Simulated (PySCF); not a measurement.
Si3GeH10O2

The system: Si3GeH10O2, a small molecule; neutral, singlet. The structure, one conformer, was relaxed in the gas phase by PBE0-D3(BJ)/def2-SVP. No frequency run checks that it is a minimum.

SMILES: [OH][Ge]([SiH3])([SiH3])[O][SiH3]

Coordinates in Å:
```
Ge1    -0.350    0.273   -0.401
Si2    -2.468   -0.752   -0.820
Si3    -0.122    1.778    1.442
O4      0.755   -1.123   -0.204
Si5     2.324   -1.315    0.298
O6      0.221    1.211   -1.809
H7     -3.503    0.307   -1.020
H8     -2.853   -1.602    0.346
H9     -2.381   -1.595   -2.050
H10    -1.061    2.923    1.253
H11    -0.479    1.052    2.698
H12     1.281    2.279    1.533
H13     3.293   -0.849   -0.741
H14     2.557   -2.763    0.570
H15     2.572   -0.536    1.554
H16     0.202    0.702   -2.628
```

Shieldings: GIAO PBE0/pcSseg-1. Shifts are against computed references at the same level: H TMS (σ 31.27 ppm), Si TMS (σ 352.0 ppm). Core levels by delta-SCF with SCAN, pcX-2 on the ionised atom and pcseg-1 elsewhere, spin-free X2C (2p3/2 is the spin-free 2p value less a third of a first-order spin-orbit splitting); from the vacuum level, for chosen atoms.

Task: Give the shieldings and core levels atom by atom.

Result: 
| atoms | bonded to | σ (ppm) | δ (ppm) | core level (eV) |
| --- | --- | --- | --- | --- |
| Ge1 | 2 O + 2 Si | 1229.9 | - | - |
| Si2 | 1 Ge + 3 H | 451.8 | -99.9 | 2p3/2 106.64 |
| Si3 | 1 Ge + 3 H | 454.9 | -102.9 | 2p3/2 106.66 |
| O4 | 1 Ge + 1 Si | 278.0 | - | 1s 537.00 |
| Si5 | 1 O + 3 H | 387.8 | -35.8 | 2p3/2 107.10 |
| O6 | 1 Ge + 1 H | 262.6 | - | 1s 537.72 |
| H7 H8 H9 | 1 Si | 27.68 | 3.59 | - |
| H10 H11 H12 | 1 Si | 27.52 | 3.74 | - |
| H13 H14 H15 | 1 Si | 26.25 | 5.02 | - |
| H16 | 1 O | 29.90 | 1.37 | - |

Values are those of this one static structure, with the three H of a rotating XH3 group averaged; atoms that internal rotation interchanges would show their mean in an NMR spectrum.

Task: Which of Si2, Si3, Si5 holds its core electrons tightest, and by how much against the loosest?

Result: Si5 (bonded to 1 O + 3 H), by 0.46 eV over Si2 (bonded to 1 Ge + 3 H).

Task: By CAM-B3LYP/def2-SVPD (TDDFT singlets, Tamm-Dancoff triplets, ionisation by delta-SCF), where does absorption start, and what does vertical ionisation take?

Result: The lowest singlet lies at 5.93 eV (f 0.040), the strongest of the first 6 at 7.01 eV (f 0.344), the lowest triplet at 5.30 eV; vertical ionisation takes 9.45 eV.

Shieldings and excitations lack spin-orbit coupling, which matters at and next to atoms heavier than Zn.

The 3 runs behind this took 6 min in all, one thread each of Arm Neoverse V1 on a shared host, launched as `OMP_NUM_THREADS=1 python cluster_run.py task.json out`.
